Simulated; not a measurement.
Species: Cr. Configuration: [Ar] 3d5 4s1. Method: scalar-relativistic Kohn-Sham, LDA (Slater exchange, Perdew-Wang correlation), spin-polarised, spherical densities, finite nucleus; open shells are filled with parallel spins first; Fermi nuclear charge, rms radius 3.6452 fm; computed with a radial shooting solver on a logarithmic mesh with Libxc functionals.

Radial electron density D(r) = 4 pi r^2 rho(r):

```
   r/bohr * D(r) (the largest magnitude, 31.4, reaches the edge; | marks zero)
 0.003168 | *
 0.003659 | *
 0.004192 |  *
 0.004802 |   *
 0.005546 |    *
 0.006354 |     *
  0.00728 |       *
 0.008407 |         *
 0.009632 |            *
  0.01112 |               *
  0.01274 |                  *
   0.0146 |                      *
  0.01686 |                          *
  0.01932 |                              *
  0.02213 |                                   *
  0.02556 |                                       *
  0.02929 |                                           *
  0.03382 |                                               *
  0.03875 |                                                 *
  0.04439 |                                                 *
  0.05127 |                                                *
  0.05874 |                                              *
  0.06784 |                                           *
  0.07772 |                                        *
  0.08904 |                                      *
   0.1028 |                                      *
   0.1178 |                                       *
    0.135 |                                           *
   0.1559 |                                                *
   0.1786 |                                                    *
   0.2062 |                                                      *
   0.2363 |                                                    *
   0.2707 |                                              *
   0.3126 |                                     *
   0.3582 |                            *
   0.4104 |                     *
   0.4739 |                 *
    0.543 |                  *
   0.6271 |                    *
   0.7184 |                      *
   0.8231 |                      *
   0.9506 |                    *
    1.089 |                *
    1.258 |            *
    1.441 |        *
    1.651 |     *
    1.907 |   *
    2.184 |  *
    2.503 | *
     2.89 |*
    3.311 |*
    3.824 |*
    4.381 *
    5.019 *
    5.797 *
    6.641 *
    7.609 *
    8.787 *
    10.07 *
    11.63 *
```

D(r) has 3 maxima, at r = 0.0440, 0.205, 0.778 bohr, and minima at 0.0980, 0.501 bohr, inside which lie 2.12, 10.59 electrons.

Run time: the calculation behind this took 0.24 s (wall time) on one thread (processor not recorded).
